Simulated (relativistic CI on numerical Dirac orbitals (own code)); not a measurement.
**Bk²⁰⁺: q coefficients and field-shift factors**

Calculated at this level of theory: Dirac-Coulomb-Breit CI, KLI orbitals optimised for each configuration, derivatives by finite differences, unscaled Slater integrals, QED left out (own radial code, finite nucleus).

Configurations in the expansion (outside the closed core [Kr] 4d10 4f14): 5s²5p⁶5d⁹, 5s²5p⁶5d⁸5f, 5s²5p⁵5d¹⁰, 5s²5p⁶5d⁸6s, 5s5p⁶5d¹⁰, 5s²5p⁶5d⁸6p, 5s²5p⁵5d⁹5f, 5s²5p⁶5d⁷6s². Levels of other configurations are missing.

With x = (α/α₀)² − 1 an excitation energy changes as ω = ω₀ + qx; K = 2q/ω₀ is the relative enhancement. Terms are leading LS components, so labels can repeat. The field-shift factor is F = δν/δ⟨r²⟩ for the transition from the lowest level.

Lowest level 5s²5p⁶5d⁹ ²D5/2.

```
             Level  ω₀ (cm⁻¹)  q (cm⁻¹)  F (GHz/fm²)
   5s²5p⁶5d⁹ ²D3/2     110156    110700         15.7
 5s²5p⁶5d⁸6s ⁴F9/2     946542   -535900         2000
 5s²5p⁶5d⁸6s ²F7/2     960390   -526900         1960
 5s²5p⁶5d⁸6s ²D5/2     968128   -535200         1990
 5s²5p⁶5d⁸6s ²D3/2     974229   -530000         1980
 5s²5p⁶5d⁸6s ²S1/2    1008979   -528500         1990
 5s²5p⁵5d¹⁰ ²P°3/2    1019752    104300         76.2
5s²5p⁶5d⁸5f ⁴F°5/2    1046356    -14230           75
5s²5p⁶5d⁸5f ⁴F°7/2    1051539    -10280         76.3
 5s²5p⁶5d⁸6s ⁴F7/2    1055904   -425400         2000
 5s²5p⁶5d⁸6s ⁴F5/2    1057472   -424100         2010
5s²5p⁶5d⁸5f ⁴D°3/2    1057594      1045           77
5s²5p⁶5d⁸5f ⁴F°9/2    1065535     -7238         78.5
```

At this charge energies of transitions that change n are usually good to better than 1 %, and those within a shell (Δn = 0) to a few per cent.

**Question.** Which transition from the lowest level has the largest |K|?

**Answer.** 5s²5p⁶5d⁹ ²D3/2 at 110156 cm⁻¹, K = 2.01.
